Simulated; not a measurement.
Consider the hydrogenolysis of a Zn–Al bond: `[F][Al]([F])[Zn][O][SiH3]` + H₂ → `[SiH3][O][ZnH]` + `[F][AlH][F]`.

Program: an electronic-structure code. Geometries: PBE0-D4/def2-TZVP. ΔE: electronic, gas phase. CBS: MP2 limit from def2 TZ/QZ plus the TZ coupled-cluster correction, frozen cores. This one scheme is used for every species. DFT in def2-TZVPP. Scalar relativity is left out up to krypton. One conformer a species, not always the lowest.

```tsv
level	ΔE (kJ/mol)	difference from CCSD(T)/CBS
r2SCAN-D4	28.9	-0.9
B97M-V	11.8	-18.0
r2SCAN0-D4	26.3	-3.5
PBE	34.0	4.2
BLYP	27.9	-1.9
RPA@PBE/def2-TZVPP	17.4	-12.4
CCSD(T)/def2-SVP	19.5	-10.3
MP2/def2-TZVPP	22.4	-7.4
CCSD(T)/def2-TZVPP	22.5	-7.3
MP2/def2-QZVPP	26.8	-3.0
CCSD(T)/CBS	29.8	0
```

Largest T1 diagnostic among the species: 0.016.

From PBE to PBE0 (25 % exact exchange), in def2-TZVPP and without D4, ΔE moves by −5.0 kJ/mol. The D4 term adds +3.0 kJ/mol with B3LYP and +1.9 kJ/mol with PBE0; it sums over pairs of atoms, weighted by their polarisabilities, and B3LYP, whose exchange is more repulsive, gets the larger term. In def2-TZVPP, CCSD(T) changes the Hartree–Fock value by +13.1 kJ/mol (the triples alone add +3.4 kJ/mol) and MP2 by +13.1 kJ/mol.

B3LYP here is the variant with VWN-RPA as its local correlation; programs differ in this.

Wall times of runs on species here (2 to 9 atoms): CCSD(T)/def2-SVP single point (2 runs), 0.1 to 0.97 s each on 2 threads; PBE0-D4/def2-TZVP vibrational analysis (4 runs), 0.15 to 56 s each on 2 to 4 threads, plus one NVIDIA H100 GPU for one of the runs. The processor was AMD EPYC 7R13 (where recorded). Some hosts and some GPUs were shared, and the program was a development build.
